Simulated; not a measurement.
InH2(CF3) (CH2F3In), relaxed as a singlet with RKS PBE0-D4/def2-SVP, starting from the GFN2-xTB geometry. Force threshold 0.02 eV/Å.

In the def2 sets In takes a core potential; there is no spin–orbit coupling.

Start:

```xyz
7

In    0.0878   -0.6850    1.0811
H     1.0415   -2.1246    1.0448
H    -0.8596   -0.1673    2.4310
C    -0.0210    0.5499   -0.8024
F     0.0580   -0.2595   -1.8905
F     0.9162    1.5083   -0.9802
F    -1.2229    1.1781   -0.8836
```

| step | energy (eV) | largest force component (eV/Å) | SCF passes |
| --- | --- | --- | --- |
| 1 | -14376.8975 | 0.458 | 23 |
| 2 | -14376.9210 | 0.266 | 29 |
| 3 (rejected) | -14376.9150 | 0.661 | 28 |
| 4 | -14376.9304 | 0.085 | 28 |
| 5 | -14376.9308 | 0.019 | 29 |

Force components are those of the run's own axes.

End:

Cartesian coordinates in Å:
```
In 0.067 -0.690 1.065
H 1.084 -2.080 1.017
H -0.829 -0.114 2.420
C -0.069 0.508 -0.808
F 0.047 -0.235 -1.921
F 0.922 1.422 -0.851
F -1.222 1.189 -0.922
```

By distances, no bond broke or formed. The bond that changes most is In1–C4, from 2.25 to 2.23 Å (atoms count from 1).

No frequencies were taken in this run, so the end may be a saddle point.

Run time 6.5 s (4 threads of Arm Neoverse V2 on a shared host).
